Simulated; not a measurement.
BF₃H₃P. The species carries charge 0 and has multiplicity 1. The bonds changed during the relaxation, so this is another structure than the one it started from.

```csv
atom,x (Å),y (Å),z (Å)
F1,-0.056,1.873,-1.188
B2,-0.530,0.678,-1.479
F3,0.192,-0.150,-2.206
F4,-1.796,0.403,-1.240
P5,0.375,-0.480,1.047
H6,1.744,-0.493,1.409
H7,-0.079,0.012,2.294
H8,0.150,-1.842,1.362
```

**Question.** List the harmonic frequencies (cm⁻¹, unscaled) at PBE0-D4/def2-TZVP. (An estimate is asked.)

**Answer.** Computed: 37, 71, 81, 81, 203, 204, 470, 470, 595, 874, 999, 1129, 1129, 1454, 1454, 2436, 2451, 2451.

**Question.** Is this a minimum?

**Answer.** Yes, all 18 modes are real.

**Question.** Give the ideal-gas thermochemistry at 298.15 K and 1 bar (rigid rotor, harmonic oscillator; point group C3v, symmetry number 3).

**Answer.** Zero-point energy 99.2 kJ/mol; H(298) − E = 122.6 kJ/mol; entropy 371.2 J/(mol·K), of which translation 166.5, rotation 105.0, vibration 99.7; G(298) − E = 11.9 kJ/mol. Modes under 100 cm⁻¹ are hindered rotations or soft bends, so the harmonic entropy is rough.

**Question.** And at 400, 500, 600, 800 and 1000 K?

**Answer.** 
```csv
T (K),H − E (kJ/mol),S (J/mol/K),G − E (kJ/mol)
400,133.8,403.4,-27.6
500,145.9,430.4,-69.3
600,158.9,454.1,-113.5
800,187.1,494.5,-208.5
1000,217.4,528.4,-310.9
```

**Question.** Rotational constants (cm⁻¹)?

**Answer.** 0.1637, 0.06383, 0.06383.

Wall-clock times of runs on this molecule (8 atoms): PBE0-D4/def2-TZVP relaxation, 41 s; PBE0-D4/def2-TZVP vibrational analysis, 3.8 min. They ran on 2 threads (processor not recorded). The program was a development build.
